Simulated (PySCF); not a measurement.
PySCF input file for B(F)2(Cl)(HOMe) (CH₄BClF₂O), SMILES CO.FB(F)Cl (of its parts, which are bonded in the computed structure), neutral, multiplicity 1, IEF-PCM-ωB97X/def2-SVP. Geometry optimised at B3LYP-D3(BJ)/def2-SVP.

```python
import numpy as np
from pyscf import gto, scf, dft
from pyscf.solvent import pcm

mol = gto.M(
    atom='''
    B     0.34011192    0.07814520    0.48249079
    F    -0.08811846    1.29774136    0.89462760
    F     1.61122545   -0.23210692    0.82602753
    Cl   -0.89496510   -1.25418269    0.63170587
    C    -0.54958968    0.89307454   -1.92289867
    O     0.52332047    0.27427838   -1.18537000
    H    -0.70230470    1.92799156   -1.58711893
    H    -1.43993904    0.29265269   -1.70418576
    H    -0.31559302    0.84753029   -2.99460098
    H     1.37469549    0.71882117   -1.33109242
    ''',
    basis='def2-SVP',
    charge=0,
    spin=0,
    max_memory=1600,
    verbose=3,
)
mf = dft.RKS(mol, xc='wb97x').density_fit(auxbasis='def2-universal-jkfit')
mf.grids.level = 3
mf.conv_tol = 1e-9
mf.max_cycle = 100
mf.kernel()
res = {}
for name, eps in {'water': 78.355, 'dimethylsulfoxide': 46.826, 'ethylethanoate': 5.9867}.items():
    s = mf.PCM()
    s.with_solvent.method, s.with_solvent.eps, s.with_solvent.lebedev_order = 'IEF-PCM', eps, 29
    s.kernel(mf.make_rdm1())
    res[name] = (s.e_tot, eps, s.dip_moment(), s.mo_energy, s.converged)
    print(f'{name}: electrostatic solvation free energy {(s.e_tot - mf.e_tot) * 627.509474:.3f} kcal/mol')
```

Output:

```
converged SCF energy = -800.161470645539

WARN: PCM is an experimental feature. It is still in testing.
Features and APIs may be changed in the future.

converged SCF energy = -800.179682235789
Dipole moment(X, Y, Z, Debye):  0.75087,  2.93813, -5.91461
water: electrostatic solvation free energy -11.428 kcal/mol

WARN: PCM is an experimental feature. It is still in testing.
Features and APIs may be changed in the future.

converged SCF energy = -800.17944118979
Dipole moment(X, Y, Z, Debye):  0.74648,  2.93154, -5.90487
dimethylsulfoxide: electrostatic solvation free energy -11.277 kcal/mol

WARN: PCM is an experimental feature. It is still in testing.
Features and APIs may be changed in the future.

converged SCF energy = -800.175683454612
Dipole moment(X, Y, Z, Debye):  0.68268,  2.83104, -5.75101
ethylethanoate: electrostatic solvation free energy -8.919 kcal/mol
```

The run converged.
